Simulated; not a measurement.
Es, 99 electrons, occupied as [Rn] 5f11 6d1 7p1 (not the ground configuration). Method: scalar-relativistic Kohn-Sham, BLYP, spin-polarised, spherical densities, finite nucleus; open shells are filled with parallel spins first (spin-orbit coupling, left out, can overturn this in heavy ions); Fermi nuclear charge, rms radius 5.85 fm (estimated from 0.836 A^(1/3) + 0.57 fm); computed with a radial shooting solver on a logarithmic mesh with Libxc functionals.

Radial electron density D(r) = 4 pi r^2 rho(r):

r (bohr)  D(r) (e/bohr)   spin D(r)
0.001934          67.88  -0.0000865
0.002288          79.74  -0.0000979
0.002706          92.43   -0.000108
0.003201          105.5   -0.000115
0.003787          118.2   -0.000116
0.00448           129.7   -0.000108
0.005299          139.0  -0.0000883
0.006268          144.9  -0.0000516
0.007415          146.8  0.00000553
0.008772          144.5   0.0000855
0.01038           138.9    0.000188
0.01218           132.5    0.000302
0.0144            127.9    0.000430
0.01704           129.0    0.000552
0.02016           138.5    0.000658
0.02384           156.2    0.000752
0.02821           177.6    0.000890
0.03337           194.5     0.00125
0.03947           198.7     0.00230
0.04669           187.8     0.00509
0.05523           169.2      0.0119
0.06534           157.9      0.0274
0.07729           164.6      0.0601
0.09143           183.8       0.123
0.1073            194.4       0.227
0.1269            180.4       0.391
0.1501            147.9       0.599
0.1776            125.3       0.791
0.2101            129.8       0.862
0.2485            143.7       0.714
0.294             136.1       0.367
0.3478            102.3      0.0393
0.4114            67.66      0.0599
0.4866            52.09       0.639
0.5757            50.25        1.65
0.681             46.95        2.63
0.8056            37.73        3.14
0.9453            28.06        3.06
1.118             20.56        2.55
1.323             15.25        1.88
1.565             10.70        1.27
1.851             6.670       0.819
2.19              3.633       0.554
2.59              1.788       0.428
3.064            0.8893       0.385
3.625            0.5334       0.375
4.288            0.4022       0.359
5.072            0.3253       0.314
6                0.2430       0.240
7.041            0.1596       0.159
8.329           0.08523      0.0851
9.853           0.03668      0.0367
11.66           0.01242      0.0124
13.79          0.003210     0.00321
16.31         0.0006104    0.000610

D(r) has 4 maxima, at r = 0.00736, 0.0379, 0.107, 0.259 bohr, and minima at 0.0154, 0.0669, 0.186 bohr, inside which lie 1.82, 10.71, 30.16 electrons.

Time and hardware: the calculation behind this took 0.5 s of wall time on one thread of Arm Neoverse N1. The host was shared with other jobs, which can slow a run.
